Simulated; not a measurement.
Results of a calculation; reference values are marked as such.
The protactinium ion Pa+, 90 electrons, occupied as [Rn] 5f2 7s1.5 7p0.5 (fractional occupations, a model configuration). Level of theory: Dirac Kohn-Sham, PBE, spin-unpolarised, spherical densities, finite nucleus; open shells are shared between the two j in proportion to 2j + 1; Fermi nuclear charge, rms radius 5.6995 fm (a radial shooting solver on a logarithmic mesh with Libxc functionals).

Radial electron density D(r) = 4 pi r^2 rho(r):

r (bohr),D(r) (e/bohr)
0.001462,35.20
0.001729,43.14
0.002029,51.92
0.0024,62.42
0.002816,73.52
0.003305,85.47
0.00391,98.47
0.004588,110.7
0.005428,122.4
0.006369,131.5
0.007474,137.7
0.008842,140.3
0.01038,138.9
0.01227,134.2
0.0144,128.3
0.0169,123.9
0.01999,124.0
0.02346,130.9
0.02776,144.8
0.03257,160.7
0.03822,172.8
0.04522,175.0
0.05306,165.6
0.06277,150.2
0.07366,141.6
0.08644,146.6
0.1023,162.0
0.12,170.1
0.1408,158.1
0.1666,128.8
0.1955,106.7
0.2312,106.5
0.2714,118.7
0.3185,119.5
0.3767,97.42
0.4421,67.75
0.5229,46.70
0.6137,39.42
0.7202,35.82
0.8519,29.08
0.9997,21.09
1.183,14.73
1.388,11.18
1.629,8.586
1.927,5.908
2.261,3.633
2.674,2.031
3.138,1.246
3.683,0.8576
4.357,0.5775
5.113,0.3437
6.048,0.1613
7.097,0.06322
8.329,0.01960
9.853,0.004254
11.56,0.0007101

D(r) has 4 maxima, at r = 0.00898, 0.0428, 0.119, 0.296 bohr, and minima at 0.0183, 0.0755, 0.212 bohr, inside which lie 2.06, 10.91, 30.10 electrons.

Cost: the calculation behind this needed 0.28 s of wall time on one thread (processor not recorded).
